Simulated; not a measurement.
The structure below was handed to an optimiser as a first guess. H6S2Si2 (intended: SMILES [SiH3]S[SiH2]S), torsions set: Si1-S2-Si3-S4 = 120 deg, H5-Si1-S2-Si3 = -120 deg, S2-Si3-S4-H10 = -120 deg.

```xyz
10

Si     1.4604     1.0548    -0.5574
S      0.5458    -0.6872    -1.4223
Si    -0.6473    -1.0969     0.3199
S     -2.7356    -1.0514    -0.1811
H      1.1599     2.2380    -1.3759
H      0.9685     1.2540     0.8142
H      2.9179     0.8650    -0.5203
H     -0.3629    -0.1250     1.3868
H     -0.3126    -2.4423     0.8093
H     -2.9942    -0.0091     0.7269
```
Charge 0, spin multiplicity 1.

Question: What does the optimisation end at, by PBE0/def2-TZVP, restricted as run?

Answer: After 30 energy evaluations the energy has fallen by 0.288 eV and the intended bonds are there. The end point (C1): minimum. The set torsions now read 57, -85, -89°.

Final geometry:
```xyz
10

Si     1.2337     1.1097    -0.5615
S      1.1860    -1.0229    -0.7163
Si    -0.5761    -1.3847     0.4349
S     -2.3410    -0.3818    -0.2356
H      0.3870     1.7488    -1.5978
H      0.7509     1.5290     0.7820
H      2.6461     1.5217    -0.7432
H     -0.3408    -1.0045     1.8482
H     -0.8355    -2.8347     0.2909
H     -2.1105     0.7194     0.4986
```

Another start of this set ends 0.046 eV lower at this level (same bonds; that end against this one: another conformation, H–S–Si–S torsions 59° against 89°; C1). Bonds are judged by distance (1.2 times the sum of covalent radii, 1.32 for bridging hydrogen, 1.5 where pieces are held stiffly; atoms across a flat four-ring of two O, N, S or halogen bridges, and doubly bridged s-block atoms, are not joined).
